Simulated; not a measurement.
Results of a calculation; reference values are marked as such.
Correlation energies from several functionals, in hartree. Species: Fr [Rn] 7s1; Tc+ [Kr] 4d5 5s1. Level of theory: non-relativistic Kohn-Sham, PBE, spin-polarised, spherical densities, point nucleus (a radial shooting solver on a logarithmic mesh with Libxc functionals). Every spin shell is full or empty, so the densities are truly spherical. Functionals are evaluated on that one density, not self-consistently.

| functional | Fr | Tc+ |
|---|---|---|
| PW92 | -9.0781 | -3.8810 |
| Wigner | -4.6666 | -2.0915 |
| PBE | -5.3686 | -2.1176 |
| PBEsol | -6.0040 | -2.4084 |
| LYP | -4.7038 | -2.0317 |
| P86 | -6.0369 | -2.4006 |
| PW91 | -5.7561 | -2.2954 |
| AM05 | -8.5643 | -3.6064 |
| OP (B88) | -4.6133 | -1.9626 |
| SCAN | -5.3982 | -2.1183 |
| r2SCAN | -5.4187 | -2.1350 |
| B95 | -6.6749 | -2.5573 |
| Tao-Mo | -5.2494 | -2.0352 |

Of two timed runs behind this, the shorter needed 0.29 s of wall time and the longer 0.45 s, on one thread (processor not recorded).
